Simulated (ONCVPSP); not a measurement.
Cutoff test, K, ONCV

K (Z = 19), optimised norm-conserving Vanderbilt (ONCV), made with ONCVPSP 4.0.1 (PBE, fully relativistic). Core [Ne], reference 3s2 3p6 4s1. Waves: 3s+4s: rc 2.15 bohr, ncon 4, nbas 8, qcut 4.9 1/bohr, 3 projectors, debl 0.5 Ha; 3p: rc 2.20 bohr, ncon 3, nbas 8, qcut 4.9 1/bohr, 1 projector; d scattering state at 0.24 Ha: rc 2.10 bohr, ncon 5, nbas 9, qcut 5.4 1/bohr, 2 projectors, debl 3 Ha. Local part: polynomial inside 1.95 bohr (lpopt 5, dvloc0 4 Ha). Core correction: none.

Open shells are filled in proportion to 2j + 1.

Task: For each optimised wave give the share of its norm inside rc, the residual kinetic energy above qcut (Ha) and the cutoffs (Ha) for errors of 10, 1, 0.1 and 0.01 mHa per electron.

Result:

```json
{"wave": "3s", "norm inside rc": "0.947", "residual KE": "1.0e-05", "10 mHa": "3.3", "1 mHa": "4.9", "0.1 mHa": "9.5", "0.01 mHa": "12.3"}
{"wave": "4s", "norm inside rc": "0.033", "residual KE": "7.8e-06", "10 mHa": "2.1", "1 mHa": "3.5", "0.1 mHa": "8.5", "0.01 mHa": "11.8"}
{"wave": "s projector 3", "norm inside rc": "0.079", "residual KE": "3.1e-05", "10 mHa": "2.8", "1 mHa": "5.5", "0.1 mHa": "10.6", "0.01 mHa": "15.1"}
{"wave": "3p j=3/2", "norm inside rc": "0.892", "residual KE": "3.3e-05", "10 mHa": "7.3", "1 mHa": "9.4", "0.1 mHa": "11.3", "0.01 mHa": "24.8"}
{"wave": "3p j=1/2", "norm inside rc": "0.895", "residual KE": "3.5e-05", "10 mHa": "7.4", "1 mHa": "9.4", "0.1 mHa": "11.3", "0.01 mHa": "28.5"}
{"wave": "d projector 1 j=5/2", "norm inside rc": "0.253", "residual KE": "1.3e-03", "10 mHa": "11.2", "1 mHa": "15.3", "0.1 mHa": "58.1", "0.01 mHa": "68.4"}
{"wave": "d projector 2 j=5/2", "norm inside rc": "0.177", "residual KE": "5.2e-02", "10 mHa": "25.8", "1 mHa": "75.0", "0.1 mHa": "86.3", "0.01 mHa": "94.1"}
{"wave": "d projector 1 j=3/2", "norm inside rc": "0.309", "residual KE": "1.1e-03", "10 mHa": "10.9", "1 mHa": "14.9", "0.1 mHa": "56.9", "0.01 mHa": "67.8"}
{"wave": "d projector 2 j=3/2", "norm inside rc": "0.177", "residual KE": "5.4e-02", "10 mHa": "26.5", "1 mHa": "75.4", "0.1 mHa": "86.4", "0.01 mHa": "94.3"}
```

The occupied waves need 9.4 Ha and 11 Ha for 1 and 0.1 mHa. The cutoffs count occupied waves only; projector 2 of the d channel, the hardest unoccupied one, needs 75 Ha at the loose tolerance.

Run time: the ONCVPSP run behind this needed 3.9 s of wall time on one thread (processor not recorded).
